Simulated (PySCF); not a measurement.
PySCF input file for C₂H₅FO₂Si, SMILES FC1([SiH3])OCO1, PBE-D3(BJ)/def2-SVP. The structure is a stationary point at PBE-D3(BJ)/def2-SVP. This is a generated structure with no PubChem entry under its InChIKey; it may be hypothetical.

```python
import numpy as np
from pyscf import gto, scf, dft, df
from pyscf.hessian import thermo

mol = gto.M(
    atom='''
    F    -1.67099809   -0.00242554    0.00000001
    C    -0.29363547   -0.07470798    0.00000000
    Si    0.43707157    1.71988306   -0.00000000
    O     0.17170463   -0.92461430   -1.03283537
    C     0.67504625   -1.77512016   -0.00000000
    O     0.17170465   -0.92461430    1.03283537
    H     1.93341250    1.59845019   -0.00000002
    H    -0.03002517    2.43472430   -1.23340423
    H    -0.03002516    2.43472430    1.23340423
    H     1.78796354   -1.83634069   -0.00000001
    H     0.22291623   -2.79529330   -0.00000000
    ''',
    basis='def2-SVP',
    charge=0,
    spin=0,
    max_memory=1600,
    verbose=3,
)
mf = dft.RKS(mol, xc='pbe').density_fit(auxbasis='def2-universal-jkfit')
mf.disp = 'd3bj'
mf.grids.level = 3
mf.conv_tol = 1e-11
mf.max_cycle = 100
mf.kernel()

# [left out here: the lines that compute and print the analytic Hessian (its translational invariance restored by hand, since the grid's response is missing), thermochemistry and intensities]
```

Program output:

```
converged SCF energy = -618.118198617822

WARN: DFTD3 does not support analytical Hessian, using finite difference


WARN: Mole.unit (angstrom) is changed to Bohr

Mode                                 0                   1                   2
Irrep
Freq [cm^-1]                      123.0262            144.3681            207.1702
Reduced mass [au]                   2.6611              1.2205              2.8127
Force const [Dyne/A]                0.0237              0.0150              0.0711
Char temp [K]                     177.0074            207.7136            298.0717
Normal mode                   x     y     z       x     y     z       x     y     z
       0   F                -0.06 -0.01 -0.00    0.00  0.00 -0.05   -0.00 -0.00  0.02
       1   C                -0.07 -0.00 -0.00    0.00 -0.00 -0.04   -0.00  0.00  0.07
       2  Si                 0.05 -0.05  0.00   -0.00  0.00  0.02    0.00 -0.00 -0.05
       3   O                -0.05  0.01 -0.00   -0.01 -0.05 -0.00    0.08  0.10  0.03
       4   C                 0.12  0.11  0.00   -0.00 -0.00  0.03   -0.00  0.00 -0.02
       5   O                -0.05  0.01  0.00    0.01  0.05 -0.00   -0.08 -0.10  0.03
       6   H                 0.03 -0.22 -0.00   -0.00  0.00 -0.44    0.00 -0.00 -0.36
       7   H                 0.13  0.00 -0.00   -0.36  0.27  0.32   -0.26 -0.09  0.00
       8   H                 0.13  0.00  0.00    0.36 -0.27  0.32    0.26  0.09  0.00
       9   H                 0.13  0.34 -0.00   -0.00 -0.00  0.03   -0.00  0.00  0.06
      10   H                 0.33  0.01  0.00   -0.00 -0.00  0.09   -0.00  0.00 -0.15
Mode                                 3                   4                   5
Irrep
Freq [cm^-1]                      226.3352            394.5008            425.7779
Reduced mass [au]                   4.5823              7.7828              5.2553
Force const [Dyne/A]                0.1383              0.7136              0.5613
[...]
       6   H                 0.05  0.37  0.00    0.00  0.00  0.20    0.10  0.57 -0.00
       7   H                -0.21 -0.19  0.00    0.20  0.50  0.16   -0.24 -0.16  0.02
       8   H                -0.21 -0.19 -0.00   -0.20 -0.50  0.16   -0.24 -0.16 -0.02
       9   H                -0.04  0.14  0.00   -0.00 -0.00 -0.06    0.02 -0.06  0.00
      10   H                 0.02  0.04 -0.00    0.00  0.00 -0.07   -0.01 -0.01  0.00
Mode                                 9                  10                  11
Irrep
Freq [cm^-1]                      860.3401            901.6010            904.4059
Reduced mass [au]                   1.1344              1.0540              1.0773
Force const [Dyne/A]                0.4947              0.5048              0.5192
Char temp [K]                    1237.8378           1297.2031           1301.2387
Normal mode                   x     y     z       x     y     z       x     y     z
       0   F                 0.02  0.00 -0.00   -0.01 -0.00  0.00   -0.00 -0.00 -0.00
       1   C                -0.02 -0.04  0.00    0.03 -0.01 -0.00    0.00 -0.00  0.04
       2  Si                -0.02 -0.05 -0.00   -0.03  0.01  0.00   -0.00  0.00 -0.03
       3   O                -0.00  0.01 -0.01   -0.00  0.01 -0.00    0.00 -0.01 -0.01
       4   C                 0.00 -0.00 -0.00    0.00 -0.00  0.00    0.00 -0.00 -0.01
       5   O                -0.00  0.01  0.01   -0.00  0.01  0.00   -0.00  0.01 -0.01
       6   H                 0.04  0.53  0.00    0.01  0.32 -0.00    0.00  0.00  0.74
       7   H                 0.24  0.45  0.18    0.46 -0.29 -0.35   -0.42 -0.05  0.11
       8   H                 0.24  0.45 -0.18    0.46 -0.29  0.35    0.42  0.05  0.11
       9   H                -0.00 -0.01 -0.00   -0.00  0.01 -0.00    0.00  0.00  0.04
      10   H                -0.02  0.01 -0.00    0.00 -0.00 -0.00    0.00 -0.00  0.01
Mode                                12                  13                  14
Irrep
Freq [cm^-1]                      925.7468            951.5063           1009.4329
Reduced mass [au]                  11.0889              7.3961              3.7378
Force const [Dyne/A]                5.5991              3.9453              2.2440
Char temp [K]                    1331.9435           1369.0056           1452.3492
Normal mode                   x     y     z       x     y     z       x     y     z
       0   F                -0.00  0.02 -0.00   -0.00 -0.00 -0.00    0.00  0.00 -0.02
       1   C                -0.04 -0.05  0.00    0.00  0.00  0.13   -0.00 -0.00  0.18
       2  Si                 0.00  0.02  0.00    0.00 -0.00  0.00    0.00  0.00 -0.00
       3   O                 0.03 -0.03 -0.15    0.05 -0.10  0.02   -0.01  0.01 -0.10
       4   C                -0.03  0.08 -0.00    0.00 -0.00 -0.17    0.00 -0.00  0.07
       5   O                 0.03 -0.03  0.15   -0.05  0.10  0.02    0.01 -0.01 -0.10
       6   H                -0.00 -0.03 -0.00   -0.00 -0.00 -0.10    0.00 -0.00 -0.09
       7   H                 0.00 -0.02 -0.02    0.07  0.03 -0.01    0.09  0.07  0.01
       8   H                 0.00 -0.02  0.02   -0.07 -0.03 -0.01   -0.09 -0.07  0.01
       9   H                -0.04  0.02 -0.00    0.00 -0.00  0.08    0.00 -0.00  0.22
      10   H                -0.10  0.11 -0.00    0.00 -0.00 -0.20   -0.00  0.00  0.36
Mode                                15                  16                  17
Irrep
Freq [cm^-1]                     1035.1642           1054.4405           1087.0168
Reduced mass [au]                   5.9089              1.0982              5.2169
Force const [Dyne/A]                3.7306              0.7194              3.6319
Char temp [K]                    1489.3708           1517.1051           1563.9752
Normal mode                   x     y     z       x     y     z       x     y     z
       0   F                -0.09 -0.01 -0.00    0.00  0.00 -0.00    0.04  0.01 -0.00
       1   C                 0.20 -0.03 -0.00   -0.00  0.00  0.01   -0.09 -0.08 -0.00
       2  Si                -0.00 -0.00 -0.00    0.00  0.00  0.00    0.01  0.01 -0.00
       3   O                -0.03  0.05 -0.05    0.04 -0.00  0.01   -0.05  0.07 -0.04
       4   C                -0.00 -0.08  0.00    0.00 -0.00 -0.04    0.13 -0.12  0.00
       5   O                -0.03  0.05  0.05   -0.04  0.00  0.01   -0.05  0.07  0.04
       6   H                -0.00 -0.08  0.00    0.00  0.00  0.00    0.00 -0.04  0.00
       7   H                -0.02  0.06  0.05   -0.01 -0.01 -0.00   -0.03 -0.06 -0.03
       8   H                -0.02  0.06 -0.05    0.01  0.01 -0.00   -0.03 -0.06  0.03
       9   H                 0.00  0.19 -0.00    0.00 -0.00 -0.71    0.11 -0.30  0.00
      10   H                 0.16 -0.15  0.00   -0.00  0.00  0.64   -0.09 -0.02 -0.00
Mode                                18                  19                  20
Irrep
Freq [cm^-1]                     1120.1246           1162.7353           1337.1364
Reduced mass [au]                   1.8289              7.6581              1.3957
Force const [Dyne/A]                1.3520              6.1000              1.4703
Char temp [K]                    1611.6099           1672.9172           1923.8416
Normal mode                   x     y     z       x     y     z       x     y     z
       0   F                -0.04 -0.00  0.00   -0.01 -0.02 -0.00   -0.00 -0.00 -0.00
       1   C                 0.11 -0.02  0.00   -0.01  0.24 -0.00    0.00 -0.00  0.06
       2  Si                -0.00 -0.00 -0.00   -0.01 -0.02 -0.00    0.00 -0.00 -0.00
       3   O                -0.04 -0.03  0.02   -0.01 -0.03 -0.05    0.01 -0.03 -0.03
       4   C                 0.09  0.10 -0.00    0.06 -0.06  0.00   -0.00  0.00  0.13
       5   O                -0.04 -0.03 -0.02   -0.01 -0.03  0.05   -0.01  0.03 -0.03
       6   H                 0.00 -0.03 -0.00   -0.01  0.07  0.00    0.00 -0.00 -0.01
       7   H                -0.00  0.02  0.02    0.03  0.02  0.02    0.01  0.01  0.01
       8   H                -0.00  0.02 -0.02    0.03  0.02 -0.02   -0.01 -0.01  0.01
       9   H                 0.07 -0.42 -0.00    0.06 -0.19 -0.00   -0.00  0.00 -0.59
      10   H                -0.44  0.36  0.00    0.04 -0.06 -0.00   -0.00  0.00 -0.58
Mode                                21                  22                  23
Irrep
Freq [cm^-1]                     1488.4585           2178.6705           2195.6424
Reduced mass [au]                   1.1180              1.0190              1.0517
Force const [Dyne/A]                1.4594              2.8498              2.9873
Char temp [K]                    2141.5604           3134.6217           3159.0406
Normal mode                   x     y     z       x     y     z       x     y     z
       0   F                 0.00 -0.00 -0.00   -0.00 -0.00 -0.00    0.00 -0.00  0.00
       1   C                -0.02  0.02 -0.00    0.00  0.00 -0.00   -0.00  0.00 -0.00
       2  Si                 0.00 -0.00 -0.00   -0.01 -0.02 -0.00   -0.03  0.02 -0.00
       3   O                 0.00 -0.01  0.00    0.00 -0.00 -0.00    0.00 -0.00 -0.00
       4   C                 0.04 -0.08 -0.00   -0.00  0.00 -0.00    0.00 -0.00 -0.00
       5   O                 0.00 -0.01 -0.00    0.00 -0.00  0.00    0.00 -0.00  0.00
       6   H                 0.00  0.00  0.00    0.67 -0.06  0.00    0.71 -0.05 -0.00
       7   H                -0.01 -0.00 -0.00   -0.17  0.24 -0.42    0.14 -0.22  0.39
       8   H                -0.01 -0.00  0.00   -0.17  0.24  0.42    0.14 -0.22 -0.39
       9   H                 0.06  0.68  0.00   -0.00 -0.00  0.00   -0.00 -0.00  0.00
      10   H                -0.61  0.24  0.00    0.00  0.00  0.00   -0.00 -0.00  0.00
Mode                                24                  25                  26
Irrep
Freq [cm^-1]                     2199.9194           2930.7714           2990.6156
Reduced mass [au]                   1.0525              1.0542              1.1177
Force const [Dyne/A]                3.0011              5.3352              5.8895
Char temp [K]                    3165.1942           4216.7275           4302.8299
Normal mode                   x     y     z       x     y     z       x     y     z
       0   F                 0.00 -0.00 -0.00    0.00 -0.00 -0.00    0.00  0.00 -0.00
       1   C                -0.00  0.00  0.00   -0.00  0.00 -0.00   -0.00 -0.00  0.00
       2  Si                -0.00  0.00  0.04    0.00  0.00 -0.00   -0.00  0.00  0.00
       3   O                 0.00 -0.00 -0.00    0.00 -0.00  0.00    0.00  0.00 -0.00
       4   C                 0.00  0.00  0.00    0.02 -0.06 -0.00   -0.08 -0.04  0.00
       5   O                -0.00  0.00 -0.00    0.00 -0.00 -0.00    0.00  0.00  0.00
       6   H                 0.00 -0.00  0.01   -0.00 -0.00  0.00    0.00 -0.00  0.00
       7   H                -0.22  0.33 -0.56   -0.00 -0.00  0.00    0.00  0.00  0.00
       8   H                 0.22 -0.33 -0.56   -0.00 -0.00 -0.00    0.00  0.00 -0.00
       9   H                -0.00 -0.00 -0.00   -0.61  0.01  0.00    0.73 -0.03 -0.00
      10   H                -0.00 -0.00 -0.00    0.33  0.68 -0.00    0.24  0.54  0.00
temperature 298.1500 [K]
pressure 101325.00 [Pa]
Rotational constants [GHz] 4.60179 2.39143 2.04814
Symmetry number 1
Zero-point energy (ZPE) 0.06754 [Eh]   177328.372 [J/mol]
                           tot       elec      trans        rot        vib
Entropy [J/mol/K]       339.498      0.000    167.156    113.211     59.130
Cv [J/mol/K]            100.115      0.000     12.472     12.472     75.171
Cp [J/mol/K]            108.429      0.000     20.786     12.472     75.171
Internal energy [J/mol]                      3718.434   3718.434 187686.290
Internal energy [Eh]   -618.04388  -618.11820
Enthalpy [J/mol]                             6197.391   3718.434 187686.290
Enthalpy [Eh]          -618.04294
Gibbs free energy [J/mol]                  -43640.308 -30035.510 170056.649
Gibbs free energy [Eh] -618.08149
mode   freq/cm-1   IR/(km/mol)
   1      123.03         1.874
   2      144.37         0.074
   3      207.17         0.000
   4      226.34         1.637
   5      394.50        16.534
   6      425.78         0.796
   7      563.62         5.843
   8      604.90        44.831
   9      623.56        40.376
  10      860.34       257.556
  11      901.60        14.832
  12      904.41        23.815
  13      925.75        35.558
  14      951.51         0.037
  15     1009.43        83.055
  16     1035.16       263.218
  17     1054.44         0.119
  18     1087.02       123.712
  19     1120.12        54.525
  20     1162.74       104.314
  21     1337.14        10.212
  22     1488.46         3.597
  23     2178.67        34.447
  24     2195.64        92.076
  25     2199.92        82.227
  26     2930.77       103.954
  27     2990.62        44.545
max |gradient| / (hartree/bohr): 5.866889896319685e-05
APT charges: [-0.5841  1.129   0.8868 -0.7044  0.7555 -0.7044 -0.2213 -0.219  -0.219
 -0.0556 -0.0636]
```

The run converged.

Cost: about 90 core-seconds (a rough figure).
